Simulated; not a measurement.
Reactions of `N[SiH](F)[SiH](N)F`.

Calculated with an electronic-structure code (gas phase, PBE0-D4/def2-TZVP geometries, no zero-point term in ΔE). CCSD(T)/CBS is the MP2 limit (def2-TZVPP, def2-QZVPP) plus CCSD(T) − MP2 in def2-TZVPP, frozen cores. This one scheme is used for every species. Functionals use def2-TZVPP. def2 core potentials past Kr. For Au, Ge, Se outer-core shells are correlated without core-valence functions, which leaves a few kJ/mol of doubt a bond. Scalar relativity is left out up to krypton. Each species was taken in one conformer, which may not be the lowest.

| reaction | CCSD(T)/CBS(def2) (kJ/mol) |
| --- | --- |
| `N[Si@H](F)[Si@@H](N)F` + `C[SiH3]` → `N[SiH](F)C[SiH3]` + `N[SiH2]F` | -34 |
| `N[Si@H](F)[Si@@H](N)F` + `C[O][Au]` → `CO[Si@@H](N)[Si@H](N)F` + `[F][Au]` | ? |
| `N[Si@H](F)[Si@@H](N)F` + H₂Se → `N[SiH](F)[SeH]` + `N[SiH2]F` | -84 |
| `N[Si@H](F)[Si@@H](N)F` + `C[SiH](N)CN` → `NC[SiH](N)F` + `C[Si@H](N)[Si@@H](N)F` | ? |
| `N[Si@H](F)[Si@@H](N)F` + `N[SiH](O)S` → `N[Si@H](F)S[Si@@H](N)O` + `N[SiH2]F` | -103 |
| `N[Si@H](F)[Si@@H](N)F` + `[NH2][GeH2][NH2]` → `[NH2][GeH2][NH][SiH](N)F` + `N[SiH2]F` | -114 |
| `N[Si@H](F)[Si@@H](N)F` + CH₃OH → `CO[SiH](N)F` + `N[SiH2]F` | -137 |
| `N[Si@H](F)[Si@@H](N)F` + H₂ → `N[SiH2]F` + `N[SiH2]F` | -40 |

Question: Fill in the missing values. (An estimate is asked.)

Answer: Computed: `N[Si@H](F)[Si@@H](N)F` + `C[O][Au]` → `CO[Si@@H](N)[Si@H](N)F` + `[F][Au]`: +54.5 kJ/mol; `N[Si@H](F)[Si@@H](N)F` + `C[SiH](N)CN` → `NC[SiH](N)F` + `C[Si@H](N)[Si@@H](N)F`: -9.2 kJ/mol.

Largest T1 diagnostic: 0.033, for `C[O][Au]`, so its coupled-cluster energy is less sure.

Wall times of runs on species here (2 to 16 atoms): PBE0-D4/def2-TZVPP single point (19 runs), 0.05 to 6 s each on 2 to 4 threads, plus one NVIDIA H100 GPU for 5 of the runs; PBE0-D4/def2-TZVP vibrational analysis (13 runs), 0.15 s to 3.7 min each on 2 to 4 threads, plus one NVIDIA H100 GPU for one of the runs. They ran on various AMD EPYC, Arm Neoverse and Intel Xeon processors (where recorded). Some hosts and some GPUs were shared, so the times are rough. The program was a development build.
